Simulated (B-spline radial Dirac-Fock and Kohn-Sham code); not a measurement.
## Form factor and incoherent scattering function of Mt⁶⁸⁺

System: meitnerium as Mt⁶⁸⁺, configuration [Kr] 4d5 (predicted ground configuration).

Method: configuration-average Dirac-Fock orbitals. Computed with a radial finite-basis atomic code. f₀ is the Fourier transform of the spherical electron density, S the Waller-Hartree incoherent function, and s = sin θ/λ.

```tsv
s (Å⁻¹)	f₀	S
0	41.000	0.000
0.08	40.946	0.048
0.1	40.916	0.075
0.12	40.879	0.108
0.15	40.812	0.168
0.18	40.729	0.242
0.23	40.560	0.392
0.28	40.350	0.577
0.35	39.993	0.890
0.43	39.495	1.321
0.53	38.751	1.955
0.66	37.601	2.911
0.81	36.061	4.148
1	33.875	5.831
1.24	30.919	7.996
1.53	27.357	10.509
1.89	23.368	13.362
2.33	19.498	16.449
2.88	16.122	19.710
3.56	13.299	22.858
4.4	10.602	25.798
5.43	7.992	28.640
6.71	6.014	31.402
```

f₀ starts at the number of electrons, 41, and has fallen to half at s ≈ 2.22 Å⁻¹. The sum of ⟨r²⟩ over the electrons is 1.139 bohr².
